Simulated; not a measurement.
# C2H6ClGaO: where a starting geometry ends

The starting geometry of this gas-phase singlet was optimised with GFN2-xTB.

```xyz
11

C    -1.7622   -1.3023   -0.3459
C    -1.0338    1.0675    2.3201
Cl   -0.8768    2.1869    0.8907
Ga   -0.5285   -0.3337    0.9249
O     1.1519   -0.6467    0.6583
H    -2.3323   -2.0736    0.1725
H    -1.1522   -1.7707   -1.1190
H    -2.4645   -0.6089   -0.8084
H     1.9883   -0.3515    1.0056
H    -0.3282    1.4210    3.0716
H    -2.0488    1.1831    2.6910
```

Q: Predict what it relaxes into with PBE0-D3(BJ)/def2-SVP.

A: A bond breaks, leaving `[CH3][Ga]([OH])[CH2]Cl`. Contacts that open: Cl3–Ga4 (2.54 → 2.93 Å).

The energy falls by 0.34 eV over 12 steps:

```
step  E − E(last) (eV)
   1             0.339
   2             0.149
   3             0.066
   5             0.012
   6             0.002
   7             0.001
   8             0.000
  10             0.000
  11             0.000
  12             0.000
```

Final geometry (Å):

| atom | x (Å) | y (Å) | z (Å) |
| --- | --- | --- | --- |
| C | -1.7496 | -1.2898 | -0.3234 |
| C | -0.9683 | 1.0961 | 2.1319 |
| Cl | -1.0532 | 2.5203 | 1.0134 |
| Ga | -0.5130 | -0.3501 | 0.8539 |
| O | 1.2146 | -0.7849 | 0.6780 |
| H | -2.2979 | -2.0615 | 0.2394 |
| H | -1.1982 | -1.7798 | -1.1380 |
| H | -2.4882 | -0.5962 | -0.7513 |
| H | 1.8271 | -0.3097 | 1.2471 |
| H | -0.2109 | 1.3226 | 2.8940 |
| H | -1.9495 | 1.0041 | 2.6164 |

No frequencies were run, so the end isn't proven a minimum. Run with an electronic-structure code, 33 s on 2 threads of Intel(R) Xeon(R) Platinum 8488C (Sapphire Rapids), with other jobs on the host.
